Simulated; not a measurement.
Reactions of `C[SiH2][SiH](F)Cl`.

Computed with an electronic-structure code on PBE0-D4/def2-TZVP structures; ΔE is electronic, products minus reactants. CCSD(T)/CBS is the MP2 limit (def2-TZVPP, def2-QZVPP) plus CCSD(T) − MP2 in def2-TZVPP, frozen cores. This one scheme is used for every species. Elements past krypton have def2 core potentials. For Y outer-core shells are correlated without core-valence functions, which leaves a few kJ/mol of doubt a bond. Scalar relativity is left out up to krypton. Each species was taken in one conformer, which may not be the lowest.

```json
{"reaction": "`C[SiH2][SiH](F)Cl` + H–F → `C[SiH2][SiH](F)F` + HCl", "HF/CBS(def2) (kcal/mol)": "-13.6", "MP2/CBS(def2) (kcal/mol)": "-7.7", "CCSD(T)/CBS(def2) (kcal/mol)": "-9.1"}
{"reaction": "`C[SiH2][SiH](F)Cl` + H₂O → `C[SiH2]O` + `F[SiH2]Cl`", "HF/CBS(def2) (kcal/mol)": "-29.9", "MP2/CBS(def2) (kcal/mol)": "-23.8", "CCSD(T)/CBS(def2) (kcal/mol)": "-22.2"}
{"reaction": "`C[SiH2][SiH](F)Cl` + H₂ → `C[SiH2][SiH2]F` + HCl", "HF/CBS(def2) (kcal/mol)": "17.5", "MP2/CBS(def2) (kcal/mol)": "23.9", "CCSD(T)/CBS(def2) (kcal/mol)": "21.5"}
{"reaction": "`C[SiH2][SiH](F)Cl` + `[NH2][Al]([F])[F]` → `C[NH][Al]([F])[F]` + `F[SiH]([SiH3])Cl`", "HF/CBS(def2) (kcal/mol)": "18.4", "MP2/CBS(def2) (kcal/mol)": "22.3", "CCSD(T)/CBS(def2) (kcal/mol)": "21.0"}
{"reaction": "`C[SiH2][SiH](F)Cl` → `C[SiH](F)Cl` + `[SiH2]`", "HF/CBS(def2) (kcal/mol)": "44.9", "MP2/CBS(def2) (kcal/mol)": "54.9", "CCSD(T)/CBS(def2) (kcal/mol)": "51.4"}
{"reaction": "`C[SiH2][SiH](F)Cl` + H₂O → `C[SiH2][SiH](O)Cl` + H–F", "HF/CBS(def2) (kcal/mol)": "10.6", "MP2/CBS(def2) (kcal/mol)": "8.3", "CCSD(T)/CBS(def2) (kcal/mol)": "8.8"}
{"reaction": "`C[SiH2][SiH](F)Cl` + SiH₄ → `F[SiH](Cl)[SiH2][SiH3]` + CH₄", "HF/CBS(def2) (kcal/mol)": "-0.7", "MP2/CBS(def2) (kcal/mol)": "-2.2", "CCSD(T)/CBS(def2) (kcal/mol)": "-3.3"}
{"reaction": "`C[SiH2][SiH](F)Cl` + `[CH3][Y]([OH])[F]` → `O[SiH2][SiH](F)Cl` + `[CH3][Y]([CH3])[F]`", "HF/CBS(def2) (kcal/mol)": "28.5", "MP2/CBS(def2) (kcal/mol)": "30.6", "CCSD(T)/CBS(def2) (kcal/mol)": "29.7"}
{"reaction": "`C[SiH2][SiH](F)Cl` + H₂O → `O[SiH2][SiH](F)Cl` + CH₄", "HF/CBS(def2) (kcal/mol)": "-24.3", "MP2/CBS(def2) (kcal/mol)": "-19.8", "CCSD(T)/CBS(def2) (kcal/mol)": "-19.5"}
{"reaction": "`C[SiH2][SiH](F)Cl` + `[NH2][ZnH]` → `C[SiH2][Zn][NH2]` + `F[SiH2]Cl`", "HF/CBS(def2) (kcal/mol)": "-7.2", "MP2/CBS(def2) (kcal/mol)": "-7.2", "CCSD(T)/CBS(def2) (kcal/mol)": "-6.5"}
```

Largest T1 diagnostic: 0.016, for `[NH2][ZnH]`.

Wall-clock times of runs on species here (2 to 12 atoms): PBE0-D4/def2-TZVPP single point (23 runs), 0.05 to 7.5 s each on 2 to 4 threads; CCSD(T)/def2-QZVPP single point (10 runs), 0.15 to 18 s each on 2 threads, plus one NVIDIA H100 GPU for 3 of the runs; PBE0-D4/def2-TZVP relaxation (23 runs), 0.15 s to 2.9 min each on 2 to 4 threads; MP2/def2-QZVPP single point (11 runs), 7.5 to 30 s each on 2 to 4 threads; CCSD(T)/def2-TZVPP single point (21 runs), 0.1 s to 4.3 min each on 2 to 4 threads, plus one NVIDIA H100 GPU for one of the runs; PBE0-D4/def2-TZVP vibrational analysis (20 runs), 0.15 s to 4.9 min each on 2 to 4 threads. They ran on various AMD EPYC, Arm Neoverse and Intel Xeon processors (where recorded). Some hosts and some GPUs were shared, and the program was a development build.
